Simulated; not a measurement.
K II, 18 electrons, occupied as [Ar]. Calculated with a radial shooting solver on a logarithmic mesh with Libxc functionals: non-relativistic Kohn-Sham, PBEsol, spin-polarised, spherical densities, point nucleus.

Local quantities along the radius. ELF = 1/(1 + alpha^2) is the electron localisation function; alpha = (tau - tau_W)/tau_unif compares the Pauli kinetic energy density with that of the uniform gas (summed over spins).

```
   r/bohr * ELF (the largest magnitude, 1, reaches the edge; | marks zero)
 0.006124 |                                                      *
 0.007723 |                                                      *
 0.009818 |                                                      *
  0.01248 |                                                      *
  0.01587 |                                                      *
  0.02017 |                                                      *
  0.02564 |                                                      *
   0.0326 |                                                      *
  0.04144 |                                                      *
  0.05226 |                                                     *
  0.06644 |                                                 *
  0.08446 |                                      *
   0.1074 |                   *
   0.1365 |             *
   0.1735 |                    *
   0.2206 |                                    *
   0.2804 |                                             *
   0.3536 |                                              *
   0.4496 |                                      *
   0.5715 |           *
   0.7265 |      *
   0.9236 |                               *
    1.174 |                                               *
    1.493 |                                               *
    1.897 |                                          *
    2.393 |                             *
    3.042 |         *
    3.867 |*
    4.916 *
```

On this mesh the ELF has minima near r = 0.14, 0.64 bohr, which separate the shells, and maxima near 0.31 (0.85), 1.3 (0.88).

The calculation behind this took 0.12 s of wall time on one thread of Arm Neoverse V2. The host was shared with other jobs, which can slow a run.
